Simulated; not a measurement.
Q: These are the eigenvalues of the occupied orbitals of an atom or ion with whole-number occupations (eV). Method: Dirac Kohn-Sham, exchange-only LDA, spin-unpolarised, spherical densities, finite nucleus; Fermi nuclear charge, rms radius of each element as measured or else 0.836 A^(1/3) + 0.57 fm; computed with a radial shooting solver on a logarithmic mesh with Libxc functionals.

orbital  eigenvalue
1s1/2     -135013.1
2s1/2     -25845.64
2p1/2     -25020.26
2p3/2     -19760.05
3s1/2     -6656.191
3p1/2     -6269.962
3p3/2     -5038.157
3d3/2     -4423.710
3d5/2     -4183.178
4s1/2     -1758.228
4p1/2     -1579.056
4p3/2     -1247.553
4d3/2     -962.2472
4d5/2     -902.7320
4f5/2     -526.4566
4f7/2     -510.1440
5s1/2     -404.1473
5p1/2     -330.7940
5p3/2     -246.0356
5d3/2     -138.2525
5d5/2     -125.6738
6s1/2      -61.1778
6p1/2      -39.6246
6p3/2      -26.7076
5f5/2      -10.0711
7s1/2       -8.7094
5f7/2       -8.4663

Which element is it, and in what charge state? The configuration may be excited. Open shells, if any, fill j = l - 1/2 first.

A: Z = 98, californium, charge +1: Cf+ in [Rn] 5f10 7s1. The list shows which subshells hold electrons but not how many an open one holds; the 1s level, -4961.6 hartree, gives Z - s = 99.6 by -(Z - s)^2/2, which with screening and relativity narrows Z to a few neighbours, and the depths of the outer levels then fix element, charge and occupations together.

Time and hardware: the run behind this took 0.29 s (wall time) on one thread (processor not recorded).
